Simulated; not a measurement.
Consider the ligand exchange at the Si–N bond: `N[SiH](O)Br` + CH₃NH₂ → `CN[SiH](O)Br` + NH₃.

Calculated with an electronic-structure code (gas phase, PBE0-D4/def2-TZVP geometries, no zero-point term in ΔE). CBS: MP2 limit from def2 TZ/QZ plus the TZ coupled-cluster correction, frozen cores. This one scheme is used for every species. For Br outer-core shells are correlated without core-valence functions, which leaves a few kJ/mol of doubt a bond. Scalar relativity is left out up to krypton. One conformer a species, not always the lowest.

| species | MP2/def2-TZVPP energy (Eh) |
| --- | --- |
| `N[SiH](O)Br` | -2994.05900 |
| CH₃NH₂ | -95.66064 |
| `CN[SiH](O)Br` | -3033.26533 |
| NH₃ | -56.45581 |

Q: Work out ΔE.

A: ΔE = (-3033.26533) + (-56.45581) − (-2994.05900) − (-95.66064) = -0.00150 Eh = -0.04 eV. CCSD(T)/CBS gives -0.03 eV.

Largest T1 diagnostic among the species: 0.009.

The D4 term adds −0.06 eV with B3LYP and −0.04 eV with PBE0; it sums over pairs of atoms, weighted by their polarisabilities, and B3LYP, whose exchange is more repulsive, gets the larger term. In def2-TZVPP, CCSD(T) changes the Hartree–Fock value by −0.09 eV (the triples alone add −0.02 eV) and MP2 changes it by −0.10 eV.

B3LYP here is the variant with VWN-RPA as its local correlation; programs differ in this.

Wall times of runs on species here (4 to 11 atoms): PBE0-D4/def2-TZVPP single point (4 runs), 0.46 to 6.5 s each; PBE0-D4/def2-TZVP vibrational analysis (3 runs), 7.5 to 53 s each. They ran on 2 to 4 threads of AMD EPYC 7R13 or Intel Xeon Platinum 8581C (where recorded). Some hosts were shared with other jobs. The program was a development build.
